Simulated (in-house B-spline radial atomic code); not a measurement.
Successive ionisation energies of copernicium; each step leads to the configuration of the next row (after the last: bare). NIST's values go from ground level to ground level; the uncertainty of those that are theory runs from under 0.1 % in few-electron ions to several per cent in heavy many-electron ones. Computed with an all-electron radial atomic-structure program (B-spline basis): non-relativistic Hartree-Fock, average of the configuration, point nuclei.

For ions that NIST doesn't list, the configuration is carried over from the isoelectronic series.

This level leaves out relativity, spin-orbit splitting included, which matters for heavy ions.

```csv
ion,configuration,ionisation energy (eV),highest orbital,largest mean radius (bohr)
Cn97+,[Ne] 3s2 3p3,15449.9,3p,0.12843
Cn98+,[Ne] 3s2 3p2,15644.2,3p,0.12813
Cn99+,[Ne] 3s2 3p1,?,?,?
Cn100+,[Ne] 3s2,16209.0,3s,0.12755
Cn101+,[Ne] 3s1,16400.4,3s,0.12722
Cn102+,[He] 2s2 2p6,?,?,?
Cn103+,[He] 2s2 2p5,38306.0,2p,0.055042
Cn104+,[He] 2s2 2p4,38816.7,2p,0.054893
Cn105+,[He] 2s2 2p3,39330.1,2p,0.054746
Cn106+,[He] 2s2 2p2,?,?,?
Cn107+,[He] 2s2 2p1,40365.3,2p,0.054452
Cn108+,[He] 2s2,41009.0,2s,0.054307
Cn109+,[He] 2s1,41461.7,2s,0.054172
Cn110+,1s2,168768.0,1s,0.013438
Cn111+,1s1,170669.8,1s,0.013393
```

Problem. Fill in the row of Cn99+.

Solution. ionisation energy (eV): 15839.2; highest orbital: 3p; largest mean radius (bohr): 0.12784.

Problem. Fill in the row of Cn102+.

Solution. ionisation energy (eV): 37798.2; highest orbital: 2p; largest mean radius (bohr): 0.055191.

Problem. Fill in the row of Cn106+.

Solution. ionisation energy (eV): 39846.3; highest orbital: 2p; largest mean radius (bohr): 0.054599.

Problem. Where is the largest jump?

Solution. From Cn109+ to Cn110+, by a factor of 4.07 (41462 to 168770 eV); the highest orbital goes from 2s to 1s.

Time and hardware: 15 timed runs behind this took 0.01 to 0.07 s of wall time each (median 0.03 s), on one thread (processor not recorded).
